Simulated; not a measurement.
Results of a calculation; reference values are marked as such.
The iridium ion Ir3+, configuration [Xe] 4f14 5d6. Code: a radial shooting solver on a logarithmic mesh with Libxc functionals. Model: scalar-relativistic Kohn-Sham, r2SCAN, spin-polarised, spherical densities, finite nucleus; open shells are filled with parallel spins first (spin-orbit coupling, left out, can overturn this in heavy ions); meta-GGA in the generalised Kohn-Sham scheme; Fermi nuclear charge, rms radius 5.4032 fm.

Normalised radial functions P(r) = r R(r), r in bohr:

| r | 5d down | 6s down |
|---|---|---|
| 0.001179 | 0.0000 | 0.0320 |
| 0.001597 | 0.0000 | 0.0396 |
| 0.002147 | 0.0001 | 0.0481 |
| 0.002887 | 0.0001 | 0.0573 |
| 0.003882 | 0.0003 | 0.0664 |
| 0.005261 | 0.0006 | 0.0742 |
| 0.007073 | 0.0014 | 0.0777 |
| 0.009509 | 0.0030 | 0.0738 |
| 0.01278 | 0.0064 | 0.0581 |
| 0.01733 | 0.0137 | 0.0258 |
| 0.0233 | 0.0277 | -0.0215 |
| 0.03132 | 0.0537 | -0.0760 |
| 0.04211 | 0.0974 | -0.1159 |
| 0.05707 | 0.1634 | -0.1077 |
| 0.07673 | 0.2375 | -0.0282 |
| 0.1032 | 0.2848 | 0.0972 |
| 0.1387 | 0.2429 | 0.1721 |
| 0.188 | 0.0544 | 0.0834 |
| 0.2527 | -0.2260 | -0.1327 |
| 0.3398 | -0.4203 | -0.2466 |
| 0.4568 | -0.3237 | -0.0635 |
| 0.6142 | 0.0793 | 0.2706 |
| 0.8323 | 0.5807 | 0.3704 |
| 1.119 | 0.8675 | 0.0505 |
| 1.505 | 0.8389 | -0.4410 |
| 2.023 | 0.5985 | -0.7353 |
| 2.741 | 0.3092 | -0.6626 |
| 3.686 | 0.1100 | -0.3627 |
| 4.955 | 0.0234 | -0.1141 |
| 6.662 | 0.0025 | -0.0182 |

5d down: eigenvalue -34.611 eV, 2 radial nodes at r = 0.200, 0.585 bohr, <r> = 1.54 bohr, 90 % of the charge inside 2.35 bohr. 6s down (empty): eigenvalue -29.039 eV, 5 radial nodes at r = 0.0206, 0.0823, 0.212, 0.484, 1.15 bohr, <r> = 2.46 bohr, 90 % of the charge inside 3.51 bohr.

Time and hardware: the run behind this took 0.25 s of wall time on one thread of Arm Neoverse V2. The host was shared with other jobs, which can slow a run.
